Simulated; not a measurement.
Question: Neutral roentgenium, [Rn] 5f14 6d10 7s1. All-electron calculation, non-relativistic Kohn-Sham, exchange-only PBE, spin-polarised, spherical densities, point nucleus. Program: a radial shooting solver on a logarithmic mesh with Libxc functionals. Every spin shell is full or empty, so the densities are truly spherical. Functionals are evaluated on that one density, not self-consistently. Rank these exchange functionals by their error against the exact value of the orbitals, and give that value: LDA, B88, RPBE, PW91, OPTX, WC, AM05, B86b, EV93, TPSS, revTPSS, SCAN, r2SCAN, MS2, TASK.

Answer: Exact: -586.827 hartree. From best to worst, with 100 (|E| - |E exact|)/|E exact| (equal figures are ties): PW91 +0.01, B88 +0.02, B86b -0.05, SCAN -0.06, RPBE -0.26, r2SCAN -0.27, TPSS -0.52, WC -0.56, EV93 -0.61, MS2 -0.71, revTPSS -0.90, TASK -1.62, OPTX +2.24, AM05 -3.15, LDA -3.29.

The run behind this took 0.34 s on one thread (processor not recorded).
